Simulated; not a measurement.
Fm3+, 97 electrons, occupied as [Rn] 5f11.

Method: scalar-relativistic Kohn-Sham, PBEsol, spin-polarised, spherical densities, finite nucleus; open shells are filled with parallel spins first (spin-orbit coupling, left out, can overturn this in heavy ions); Fermi nuclear charge, rms radius 5.89 fm (estimated from 0.836 A^(1/3) + 0.57 fm); computed with a radial shooting solver on a logarithmic mesh with Libxc functionals.

Energy parts (eV):
total: -943774.19
kinetic: 1152946.10
electron-nucleus: -2426299.58
Hartree: 344315.41
exchange-correlation: -14736.13

Orbitals (lengths in bohr, moments of r in powers of bohr; <r^-3> diverges for s and p1/2):
1s up: occ. 1; eigenvalue (eV) -142545.7; <r^4> 1.240e-07; <r> 0.01200
1s down: occ. 1; eigenvalue (eV) -142545.7; <r^4> 1.240e-07; <r> 0.01200
2s up: occ. 1; eigenvalue (eV) -27570.74; <r^4> 0.00001625; <r> 0.05033
2s down: occ. 1; eigenvalue (eV) -27570.72; <r^4> 0.00001625; <r> 0.05033
2p up: occ. 3; eigenvalue (eV) -22173.98; <r^4> 0.00001625; <r^-3> 68300; <r> 0.04812
2p down: occ. 3; eigenvalue (eV) -22173.96; <r^4> 0.00001625; <r^-3> 68300; <r> 0.04812
3s up: occ. 1; eigenvalue (eV) -7164.252; <r^4> 0.0005714; <r> 0.1302
3s down: occ. 1; eigenvalue (eV) -7163.812; <r^4> 0.0005713; <r> 0.1302
3p up: occ. 3; eigenvalue (eV) -5694.202; <r^4> 0.0007312; <r^-3> 17120; <r> 0.1364
3p down: occ. 3; eigenvalue (eV) -5693.734; <r^4> 0.0007312; <r^-3> 17130; <r> 0.1364
3d up: occ. 5; eigenvalue (eV) -4577.690; <r^4> 0.0005720; <r^-3> 1750; <r> 0.1247
3d down: occ. 5; eigenvalue (eV) -4577.315; <r^4> 0.0005720; <r^-3> 1750; <r> 0.1247
4s up: occ. 1; eigenvalue (eV) -1931.874; <r^4> 0.01107; <r> 0.2795
4s down: occ. 1; eigenvalue (eV) -1931.579; <r^4> 0.01107; <r> 0.2795
4p up: occ. 3; eigenvalue (eV) -1453.257; <r^4> 0.01612; <r^-3> 4706; <r> 0.3048
4p down: occ. 3; eigenvalue (eV) -1453.002; <r^4> 0.01611; <r^-3> 4705; <r> 0.3048
4d up: occ. 5; eigenvalue (eV) -1028.028; <r^4> 0.01979; <r^-3> 445.4; <r> 0.3150
4d down: occ. 5; eigenvalue (eV) -1027.742; <r^4> 0.01977; <r^-3> 445.4; <r> 0.3149
4f up: occ. 7; eigenvalue (eV) -597.9254; <r^4> 0.02009; <r^-3> 102.8; <r> 0.3047
4f down: occ. 7; eigenvalue (eV) -597.4919; <r^4> 0.02006; <r^-3> 102.8; <r> 0.3047
5s up: occ. 1; eigenvalue (eV) -467.4994; <r^4> 0.1799; <r> 0.5668
5s down: occ. 1; eigenvalue (eV) -466.1842; <r^4> 0.1792; <r> 0.5663
5p up: occ. 3; eigenvalue (eV) -313.8682; <r^4> 0.3060; <r^-3> 1217; <r> 0.6431
5p down: occ. 3; eigenvalue (eV) -312.2239; <r^4> 0.3049; <r^-3> 1221; <r> 0.6425
5d up: occ. 5; eigenvalue (eV) -168.2033; <r^4> 0.5861; <r^-3> 96.88; <r> 0.7422
5d down: occ. 5; eigenvalue (eV) -166.3316; <r^4> 0.5856; <r^-3> 97.21; <r> 0.7416
5f up: occ. 7; eigenvalue (eV) -35.7079; <r^4> 3.603; <r^-3> 12.11; <r> 1.056
5f down: occ. 4; eigenvalue (eV) -33.9259; <r^4> 3.870; <r^-3> 11.98; <r> 1.067
6s up: occ. 1; eigenvalue (eV) -90.0790; <r^4> 4.160; <r> 1.236
6s down: occ. 1; eigenvalue (eV) -88.5032; <r^4> 4.243; <r> 1.241
6p up: occ. 3; eigenvalue (eV) -53.6670; <r^4> 10.52; <r^-3> 193.5; <r> 1.542
6p down: occ. 3; eigenvalue (eV) -52.5636; <r^4> 10.88; <r^-3> 188.9; <r> 1.554

The highest occupied level is 5f down at -33.926 eV. Summed over all electrons, <r^2> = 48.07 bohr^2, which gives a Langevin (diamagnetic) susceptibility term of -38.1 x 10^-6 cm^3/mol. For comparison, the ionisation energy in NIST's Atomic Spectra Database is 39.3 eV (semi-empirical). In exact Kohn-Sham theory the highest level is minus the ionisation energy, but local and semilocal functionals leave it too shallow, through self-interaction and a potential that decays too fast; potentials with the right tail come closer. The spin density at the nucleus is -10.37 e/bohr^3 (1s 0.02, 2s -2.62, 3s -15.18, 4s 13.04, 5s -48.86, 6s 43.23). The density falls to 0.001 e/bohr^3 at r = 3.30 bohr.

Cost: the calculation behind this took 0.37 s of wall time on one thread (processor not recorded).
